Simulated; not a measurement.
Gas-phase electronic energies from the program, PBE0-D4/def2-TZVP geometries. CBS: MP2 limit from def2 TZ/QZ plus the TZ coupled-cluster correction, frozen cores. This one scheme is used for every species. Functionals use def2-TZVPP. Scalar relativity is left out up to krypton. Each species was taken in one conformer, which may not be the lowest.

Consider the ligand exchange at a Zn–C bond: `[CH3][Zn][CH](F)S` + CH₃OH → `C[O][Zn][CH3]` + `FCS`.

CCSD(T)/CBS gives -64.3 kJ/mol.

Another level gave -81.2 kJ/mol. Which?
A. BHLYP-D4/def2-TZVPP
B. HF/def2-TZVPP
C. r2SCAN0/def2-TZVPP
D. revPBE/def2-TZVPP

B. HF/def2-TZVPP -81.2, r2SCAN0 -64.7, revPBE -58.0, BHLYP-D4 -68.7 kJ/mol.

Largest T1 diagnostic among the species: 0.015.

In def2-TZVPP, CCSD(T) changes the Hartree–Fock value by +15.2 kJ/mol (the triples alone add +2.5 kJ/mol) and MP2 by +13.7 kJ/mol. At CCSD(T), def2-SVP lies −10.5 kJ/mol from the extrapolated value and def2-TZVPP −1.7 kJ/mol.

Wall times of runs on species here: PBE0-D4/def2-TZVP vibrational analysis (4 runs), 29 s to 2.4 min each. They ran on 2 to 4 threads of various AMD EPYC, Arm Neoverse and Intel Xeon processors (where recorded), plus one NVIDIA H100 GPU for one of the runs. Some shared hosts and GPUs; development build.
